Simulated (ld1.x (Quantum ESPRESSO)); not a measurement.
**An odd input for ld1.x (Quantum ESPRESSO) 7.5 (uranium)**

Command:

```bash
ld1.x < U.in > U.out
```

Input:

```
&input
   title='U', zed=92., rel=1, dft='PBESOL', iswitch=3, beta=0.95,
   config='[Rn] 5f3 6d1 7s1.75 7p0',
   nld=4, rlderiv=4.40, eminld=-6.0, emaxld=5.0, deld=0.02
 /
 &inputp
   pseudotype=3, tm=.true., lloc=-1, rcloc=3.85,
   nlcc=.true., rcore=1.30,
   which_augfun='PSQ', rmatch_augfun=1.20,
   file_pseudopw='U.UPF', file_wfcaegen='ae.wfc', file_wfcncgen='nc.wfc', file_beta='beta', file_chi='chi', file_wfcusgen='us.wfc'
 /
8
6S  1  0   2.00   0.00  2.15  2.35  0.0
7S  2  0   1.75   0.00  2.15  2.35  0.0
6P  2  1   6.00   0.00  2.40  2.80  0.0
7P  3  1   0.00   0.00  2.40  2.80  0.0
6D  3  2   1.00   0.00  3.35  4.05  0.0
6D  3  2   0.00   2.40  3.35  4.05  0.0
5F  4  3   3.00   0.00  1.10  1.50  0.0
5F  4  3   0.00   2.55  1.10  1.50  0.0
 &test
   configts(1)='5f3 6s2 6p6 6d1 7s1.75 7p0'
 /
```

This is an input that runs to its end, with one change: mixing beta=0.95.

How does the run end?

The program runs through. The occupied levels of the test differ from the all-electron ones by at most 0.00003 Ry (unchanged input: 0.00003 Ry).

```
     4 3     5F   1( 3.00)       -0.35109       -0.35106       -0.00003
     1 0     6S   1( 2.00)       -3.62620       -3.62618       -0.00003
     2 1     6P   1( 6.00)       -1.81398       -1.81396       -0.00002
     3 2     6D   1( 1.00)       -0.26870       -0.26870       -0.00001
     2 0     7S   1( 1.75)       -0.40246       -0.40246       -0.00000
     3 1     7P   1( 0.00)       -0.15470       -0.15470       -0.00000

     eps = 4.7E-15  iter = 19

     Etot =  -55944.366136 Ry,  -27972.183068 Ha, -761161.877612 eV
     Etotps =  -114.728012 Ry,     -57.364006 Ha,   -1560.954122 eV

     Ekin =      41.931419 Ry,      20.965710 Ha,     570.506026 eV
     Encl =    -179.067965 Ry,     -89.533983 Ha,   -2436.343785 eV
     Ehrt =      85.992751 Ry,      42.996375 Ha,    1169.990977 eV
     Ecxc =     -26.424291 Ry,     -13.212146 Ha,    -359.520801 eV
     (Ecc =     -11.185562 Ry,      -5.592781 Ha,    -152.187323 eV)
     Epseu=     -37.159925 Ry,     -18.579963 Ha,    -505.586538 eV

     ---------------------- End of pseudopotential test ----------------------
```

Of two timed runs behind this, the shorter needed 1.3 s of wall time and the longer 3.2 s, on one thread (processor not recorded).
